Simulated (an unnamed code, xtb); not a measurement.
# Two isomers of C5H14Si

We compare a, `CC[Si](C)(C)C`, a singlet, with b, `CC[SiH](C)CC`, a singlet. Both are isolated molecules in the gas phase, relaxed with B3LYP-D3(BJ)/def2-SVP; the shapes shown needn't be the lowest conformers.

a (Å):

```xyz
20

C     1.2071   -1.2973    1.3876
C     0.2585   -0.8056    0.2863
C    -0.7544    1.4279   -1.5795
C     2.2480    1.2589   -0.8820
C     0.2147    2.1311    1.2657
Si    0.4937    1.0049   -0.2262
H     2.2625   -1.2106    1.0809
H     1.0295   -2.3539    1.6476
H     1.0905   -0.7104    2.3136
H     0.3709   -1.4312   -0.6182
H    -0.7921   -0.9338    0.6056
H    -0.6139    0.7864   -2.4651
H    -1.7888    1.2886   -1.2244
H    -0.6493    2.4763   -1.9044
H     2.4007    2.3002   -1.2105
H     3.0024    1.0391   -0.1090
H     2.4487    0.6018   -1.7445
H    -0.7968    1.9945    1.6830
H     0.9407    1.9229    2.0686
H     0.3220    3.1922    0.9860
```

b (Å):

```xyz
20

C     2.4326   -1.2859   -0.2481
C     1.2729   -1.4271   -1.2425
C    -1.0163   -0.1287   -2.8733
C    -0.1667    1.1045   -0.1468
C    -1.1361    0.2908    0.7211
Si    0.4301    0.2060   -1.7062
H     3.2180   -0.6162   -0.6363
H     2.9081   -2.2558   -0.0276
H     2.0932   -0.8638    0.7122
H     0.5016   -2.1063   -0.8357
H     1.6242   -1.9042   -2.1751
H     1.4286    1.0832   -2.3994
H    -1.7700   -0.7749   -2.3942
H    -0.6766   -0.6344   -3.7918
H    -1.5147    0.8086   -3.1698
H     0.7210    1.3946    0.4432
H    -0.6368    2.0546   -0.4586
H    -2.0434    0.0083    0.1622
H    -0.6726   -0.6435    1.0787
H    -1.4640    0.8527    1.6111
```

Runs give these differences E(b) − E(a): GFN2-xTB −14.8 kJ/mol; HF/STO-3G +52.0 kJ/mol (at GFN2-xTB geometries); r2SCAN-D4/def2-SVP +49.2 kJ/mol (at GFN2-xTB geometries).

Q: Which of the two would you expect CCSD(T)/def2-SVP + ΔMP2/def2-TZVPP electronic energies to favour?

A: Structure a; the calculation gives E(b) − E(a) = +52.2 kJ/mol.

How the difference moves with the method:

```
                             level               geometry  E(b) − E(a) (kJ/mol)  departure from the last row (kJ/mol)  job, with rough time for the two
                          GFN2-xTB               GFN2-xTB                   −14.8                                 −67.0                      optimisation
                         HF/STO-3G               GFN2-xTB                   +52.0                                  −0.2               single point, 0.4 s
                r2SCAN-D4/def2-SVP               GFN2-xTB                   +49.2                                  −2.9               single point, 4.7 s
             B3LYP-D3(BJ)/def2-SVP  B3LYP-D3(BJ)/def2-SVP                   +45.5                                  −6.6                optimisation, 35 s
                       HF/def2-SVP  B3LYP-D3(BJ)/def2-SVP                   +43.4                                  −8.7           part of the CCSD(T) run
                      MP2/def2-SVP  B3LYP-D3(BJ)/def2-SVP                   +45.0                                  −7.2           part of the CCSD(T) run
                  CCSD(T)/def2-SVP  B3LYP-D3(BJ)/def2-SVP                   +41.4                                 −10.8                      single point
CCSD(T)/def2-SVP + ΔMP2/def2-TZVPP  B3LYP-D3(BJ)/def2-SVP                   +52.2                                                   single point, 1.7 min
```

As drawn, b has 1 C–C, 1 Si–H in place of 1 C–Si, 1 C–H.

GFN2-xTB puts the two in the other order. The largest departure from CCSD(T)/def2-SVP + ΔMP2/def2-TZVPP is that of GFN2-xTB, 67.0 kJ/mol. The last row adds to CCSD(T) the change of the MP2 difference between the two basis sets, here +10.8 kJ/mol.

With thermal terms from frequencies at re-optimised GFN2-xTB minima (ideal gas, soft modes damped towards free rotors, one conformer each, 298.15 K, 1 atm): on the last row, ΔE + ΔZPE = +51.1, ΔH = +49.0, ΔG = +53.4 kJ/mol.

The correlated steps freeze 10 core orbitals. Codes used: unnamed code, xtb 6.7.1; the last row on 4 threads of Arm Neoverse V1 on a shared host.

Wall-clock times with 20 atoms in the input: unnamed code (10 runs), 0.2 to 41 s each. They ran on 4 threads of Arm Neoverse V1. The machines were shared, so the times are rough. The unnamed code was a development build.
